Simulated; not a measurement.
Reactions of AlB2H5O, SMILES `[BH2][AlH][BH]O`.

Computed with an electronic-structure code on PBE0-D4/def2-TZVP structures; ΔE is electronic, products minus reactants. CBS: MP2 limit from def2 TZ/QZ plus the TZ coupled-cluster correction, frozen cores. This one scheme is used for every species. Functionals use def2-TZVPP. B3LYP here is the variant with VWN-RPA as its local correlation; programs differ in this. Each species was taken in one conformer, which may not be the lowest.

| reaction | PBE0-D4 (kJ/mol) | HF/CBS(def2) (kJ/mol) | B3LYP-D4 (kJ/mol) | CCSD(T)/CBS(def2) (kJ/mol) |
| --- | --- | --- | --- | --- |
| `[BH2][AlH][BH]O` + CH₃OH → `[BH2][AlH][O]C` + `BO` | -159 | -189 | -176 | -173 |
| `[BH2][AlH][BH]O` + `N=C(N)[SiH3]` → `N=C(N)BO` + `[BH2][AlH][SiH3]` | -78 | -74 | -73 | -74 |
| `[BH2][AlH][BH]O` + `FCCl` → `OBC(F)Cl` + `[BH2][AlH2]` | -40 | -47 | -46 | -45 |
| `[BH2][AlH][BH]O` → `B[O][AlH][BH2]` | -162 | -202 | -180 | -178 |
| `[BH2][AlH][BH]O` + `FC[SiH3]` → `OBF` + `[BH2][AlH][CH2][SiH3]` | -310 | -320 | -310 | -321 |
| `[BH2][AlH][BH]O` → `BB[O][AlH2]` | -169 | -206 | -189 | -182 |
| `[BH2][AlH][BH]O` + dimethyl ether → `[BH2][AlH][CH2]OC` + `BO` | -17 | 24 | -16 | -11 |
| `[BH2][AlH][BH]O` + `Cl[SiH]1N[SiH2]1` → `BN1[SiH2][SiH]1Cl` + `O[BH][AlH2]` | -138 | -149 | -149 | -142 |
| `[BH2][AlH][BH]O` + `C=CS[SiH3]` → `[BH2][AlH][SiH3]` + `C=CSBO` | -69 | -55 | -64 | -62 |
| `[BH2][AlH][BH]O` + `BCB(C)F` → `BCB(B)F` + `[CH3][AlH][BH]O` | 20 | 18 | 15 | 15 |

Largest T1 diagnostic: 0.014, for `[BH2][AlH][BH]O`.

Wall times of runs on species here (5 to 13 atoms): PBE0-D4/def2-TZVPP single point (25 runs), 0.6 to 6 s each; PBE0-D4/def2-TZVP vibrational analysis (22 runs), 9.5 s to 4.4 min each. They ran on 2 to 4 threads of various AMD EPYC, Arm Neoverse and Intel Xeon processors (where recorded). Some hosts were shared with other jobs. The program was a development build.
